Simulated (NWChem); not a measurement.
```json
[
 {"": "A", "SMILES": "C#C[SiH2]F", "formula": "C2H3FSi", "geometry optimised at": "PBE0/def2-SVP"},
 {"": "B", "SMILES": "CNBO", "formula": "CH6BNO", "geometry optimised at": "PBE0/def2-SVP"},
 {"": "C", "SMILES": "[NH2][Zn][GeH3]", "formula": "ZnGeNH5", "geometry optimised at": "PBE0/def2-SVP"},
 {"": "D", "SMILES": "C[S][Al]([OH])[Cl]", "formula": "CH4AlClOS", "geometry optimised at": "PBE0/def2-SVP"}
]
```

Q: Rank by dipole moment, lowest first, as NWChem gives it at Hartree-Fock/pcseg-2. Flexible species stand in one conformer each, which need not be the lowest.

A: C (1.28 D), A (2.03 D), D (2.50 D), B (2.90 D)
